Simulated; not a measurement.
Problem. Mt4+, configuration [Rn] 5f14 6d5. Method: scalar-relativistic Kohn-Sham, r2SCAN, spin-polarised, spherical densities, finite nucleus; open shells are filled with parallel spins first (spin-orbit coupling, left out, can overturn this in heavy ions); meta-GGA in the generalised Kohn-Sham scheme; Fermi nuclear charge, rms radius 6.02 fm (estimated from 0.836 A^(1/3) + 0.57 fm); computed with a radial shooting solver on a logarithmic mesh with Libxc functionals. Some entries of the table are withheld. Estimate them.

orbital,occ.,eigenvalue (hartree),<1/r> (bohr^-1)
1s down,1,-6566.901,174.5
1s up,1,-6566.900,174.5
2s up,1,-1321.795,41.25
2s down,1,-1321.785,41.25
2p up,3,-1012.617,30.23
2p down,3,-1012.608,30.23
3s up,1,-353.2502,14.81
3s down,1,-353.2489,14.81
3p up,3,-270.2210,11.82
3p down,3,-270.2195,11.82
3d up,5,-216.6605,10.67
3d down,5,-216.6548,10.67
4s up,1,-100.6480,6.476
4s down,1,-100.6418,6.476
4p up,3,-73.69553,5.355
4p down,3,-73.69158,5.355
4d up,5,-53.20641,4.797
4d down,5,-53.20053,4.797
4f up,7,-33.77321,4.438
4f down,7,-33.76682,4.439
5s up,1,-26.46281,3.035
5s down,1,-26.44257,3.035
5p up,3,-17.64120,2.515
5p down,3,-17.62526,2.513
5d up,5,-10.27543,2.143
5d down,5,-10.26266,2.142
6s up,1,-5.82000,1.350
6s down,1,-5.76141,1.367
6p up,3,(1),1.042
5f up,7,-3.49764,1.679
5f down,7,-3.46927,1.690
6p down,3,(2),1.065
6d up,5,-1.77115,(3)
6d down,0,-1.57423,(4)

Solution. 
(1) 6p up eigenvalue (hartree): -3.55504
(2) 6p down eigenvalue (hartree): -3.42197
(3) 6d up <1/r> (bohr^-1): 0.7519
(4) 6d down <1/r> (bohr^-1): 0.7615

Timing: the run behind this took 0.2 s of wall time on one thread (processor not recorded).
